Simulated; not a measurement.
Compare A (`COC1[SiH2][SiH2]1`) with its isomer B (`O[SiH2]/C=C/[SiH3]`).

Computed with an electronic-structure code on PBE0-D4/def2-TZVP structures; ΔE is electronic, products minus reactants. CBS: MP2 limit from def2 TZ/QZ plus the TZ coupled-cluster correction, frozen cores. Functionals use def2-TZVPP. B3LYP here is the variant with VWN-RPA as its local correlation; programs differ in this. Each species was taken in one conformer, which may not be the lowest.

Task: Which isomer does CCSD(T)/CBS put lower? Give the gap. (Estimate.)

Result: Computed: B, by 276.5 kJ/mol.

Task: Give E(B) − E(A) in kJ/mol with PBE-D4, ωB97M-V, B3LYP, LDA (SPW92), CCSD(T)/def2-SVP, BLYP-D4, CCSD/def2-TZVPP. (Best estimate.)

Result: The calculation gave: PBE-D4 -226.3, ωB97M-V -267.2, B3LYP -271.1, LDA (SPW92) -205.3, CCSD(T)/def2-SVP -247.5, BLYP-D4 -263.2, CCSD/def2-TZVPP -280.0. None reverses the order clearly.

Task: Does the order hold for the free energy at 298.15 K (harmonic terms from PBE0-D4)? (Estimate.)

Result: the program gave: Yes: G(B) − G(A) = -288.2 kJ/mol, for one conformer each.

Largest T1 diagnostic: 0.013.

From BLYP to BHLYP (50 % exact exchange), in def2-TZVPP and without D4, E(B) − E(A) moves by −20.2 kJ/mol. In def2-TZVPP, CCSD(T) changes the Hartree–Fock value by +43.3 kJ/mol (the triples alone add +5.8 kJ/mol) and MP2 changes it by +35.3 kJ/mol.

Wall times of runs on species here (13 atoms): BLYP-D4/def2-TZVPP single point (2 runs), 2.4 s each; CCSD(T)/def2-SVP single point (2 runs), 4.7 to 7.5 s each; wB97M-V/def2-TZVPP single point (2 runs), 11 to 14 s each; CCSD(T)/def2-TZVPP single point (2 runs), 3.6 to 4.1 min each. They ran on 4 threads of Intel Xeon 6975P-C (where recorded). Some hosts were shared with other jobs. The program was a development build.
